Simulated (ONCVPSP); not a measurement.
# Pseudopotential generation for Dy: ONCV, PBE, scalar-relativistic.

The input file (ONCVPSP 4.0.1):

```
# ATOM AND REFERENCE CONFIGURATION
# atsym  z   nc   nv     iexc    psfile
  Dy 66.00   11    2        4      upf
#
#   n    l    f
    1    0    2.00
    2    0    2.00
    2    1    6.00
    3    0    2.00
    3    1    6.00
    3    2   10.00
    4    0    2.00
    4    1    6.00
    4    2   10.00
    5    0    2.00
    5    1    6.00
    4    3   10.00
    6    0    1.50
#
# PSEUDOPOTENTIAL AND OPTIMIZATION
# lmax
    3
#
#   l,   rc,      ep,       ncon, nbas, qcut
    0    2.50    0.00    4    8    3.40
    1    2.75    0.04    3    6    2.70
    2    1.90    0.13    4    8    4.60
    3    1.05    0.00    4    9   18.70
#
# LOCAL POTENTIAL
# lloc, lpopt,  rc(5),   dvloc0
    4    5    0.70    0.00
#
# VANDERBILT-KLEINMAN-BYLANDER PROJECTORs
# l, nproj, debl
    0    3    2.80
    1    2    0.30
    2    2    1.60
    3    1    3.90
#
# MODEL CORE CHARGE
# icmod, fcfact, rcfact
    3    1.50    1.60
#
# LOG DERIVATIVE ANALYSIS
# epsh1, epsh2, depsh
   -2.00    5.00    0.02
#
# OUTPUT GRID
# rlmax, drl
    6.00    0.01
#
# TEST CONFIGURATIONS
# ncnf
    4
# nvcnf
#   n    l    f
    2
    4    3   10.00
    6    0    2.00
#
    2
    4    3   10.00
    6    0    1.00
#
    2
    4    3   10.00
    6    0    0.00
#
    3
    4    3   10.00
    6    0    0.00
    5    2    1.00
#
```

Command:

```bash
oncvpsp.x < Dy.dat > Dy.out
```

Output (shortened: citation, most of the input echo, consistency checks and plot data are left out):

```
ONCVPSP  (Optimized Norm-Conservinng Vanderbilt PSeudopotential)
scalar-relativistic version 4.0.1

#   n    l    f        energy (Ha)
    1    0    2.00    -1.9721868E+03
    2    0    2.00    -3.2850613E+02
    2    1    6.00    -2.9146724E+02
    3    0    2.00    -7.3208986E+01
    3    1    6.00    -6.1840696E+01
    3    2   10.00    -4.7232722E+01
    4    0    2.00    -1.4569743E+01
    4    1    6.00    -1.0828222E+01
    4    2   10.00    -5.7354155E+00
    5    0    2.00    -1.9113746E+00
    5    1    6.00    -1.0450657E+00
    4    3   10.00    -2.2675468E-01
    6    0    1.50    -2.2823138E-01

Reference configufation results
  iterations    37
  all-electron total energy (Ha)   -1.21571641D+04

Begin loop to  construct optimized pseudo wave functions
and semi-local pseudopoentials for all angular momenta

   Wellstate for l =  0  n =  8
     eigenvalue =   2.5718
     asymptotic potential =   3.0718
     half-point radius =  4.0943

   Wellstate for l =  0  n = 10
     eigenvalue =   5.3718
     asymptotic potential =   5.8718
     half-point radius =  4.5328

Calculating optimized projector #   1

 for l=   0

    Fraction of norm inside rc  0.126743
    Optimizing pswf for qcut=   3.40 a_B^-1,  ecut=   5.78 Ha

optimize: ERROR ps0norm > uunorm, code will stop
```

The run stopped because the continuity conditions at rc already need more norm inside rc than the all-electron wave has, so norm conservation cannot be met.

The run took about 0.43 s on one core of a shared server CPU.
